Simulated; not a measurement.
Results of a calculation; reference values are marked as such.
All-electron atom: Fe V in [Ar] 3d4.

Level of theory: scalar-relativistic Kohn-Sham, MS2 meta-GGA, spin-polarised, spherical densities, finite nucleus; open shells are filled with parallel spins first; meta-GGA in the generalised Kohn-Sham scheme; Fermi nuclear charge, rms radius 3.7377 fm (a radial shooting solver on a logarithmic mesh with Libxc functionals).

Energy parts (eV):
total: -34522.384
kinetic: 34940.312
electron-nucleus: -81233.838
Hartree: 13246.570
exchange-correlation: -1475.429

Orbitals (lengths in bohr, moments of r in powers of bohr):
orbital,occ.,eigenvalue (eV),<r^2>
1s up,1,-7074.466,0.004589
1s down,1,-7074.425,0.004589
2s up,1,-889.0042,0.08370
2s down,1,-887.1278,0.08326
2p up,3,-763.2567,0.06828
2p down,3,-761.4879,0.06787
3s up,1,-157.5720,0.7191
3s down,1,-151.9436,0.7281
3p up,3,-121.4473,0.7972
3p down,3,-115.5359,0.8121
3d up,4,-65.2498,1.024
3d down,0,-58.8770,1.096

The highest occupied level is 3d up at -65.250 eV. The density falls to 0.001 e/bohr^3 at r = 2.49 bohr. Spin moment in Bohr magnetons: 4. For comparison, the ionisation energy in NIST's Atomic Spectra Database is 75.0 eV (semi-empirical). In exact Kohn-Sham theory the highest level is minus the ionisation energy, but local and semilocal functionals leave it too shallow, through self-interaction and a potential that decays too fast; potentials with the right tail come closer. The electron density at the nucleus is 1.521e+04 e/bohr^3 (large components only).

Run time: the run behind this took 0.09 s (wall time) on one thread (processor not recorded).
